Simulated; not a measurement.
Charge is removed step by step from the 6s1/2 level of the fermium ion Fm+, starting from [Rn] 5f12 7s1. Method: Dirac Kohn-Sham, PBE, spin-unpolarised, spherical densities, finite nucleus; open shells fill j = l - 1/2 first; Fermi nuclear charge, rms radius 5.89 fm (estimated from 0.836 A^(1/3) + 0.57 fm); computed with a radial shooting solver on a logarithmic mesh with Libxc functionals.

removed (e),E - E(0) (eV),eigenvalue (eV),E minus straight line (eV)
0,0.000,-66.198,0.000
0.125,8.374,-67.783,-0.719
0.25,16.947,-69.395,-1.239
0.375,25.723,-71.030,-1.556
0.5,34.705,-72.687,-1.666
0.625,43.896,-74.366,-1.569
0.75,53.297,-76.063,-1.260
0.875,62.913,-77.780,-0.738
1,72.743,-79.514,0.000

Removing the whole electron costs 72.743 eV by Delta-SCF, against 66.198 eV from minus the eigenvalue at the starting occupation. Slater's transition state (half an electron removed) gives 72.687 eV. Integrating minus the eigenvalue over the occupation (Janak's theorem) gives 72.743 eV. The mean slope of the eigenvalue, de/dn, is 13.3 eV per electron.

Time and hardware: 9 timed runs behind this took 0.25 to 0.27 s of wall time each (median 0.26 s), on one thread (processor not recorded).
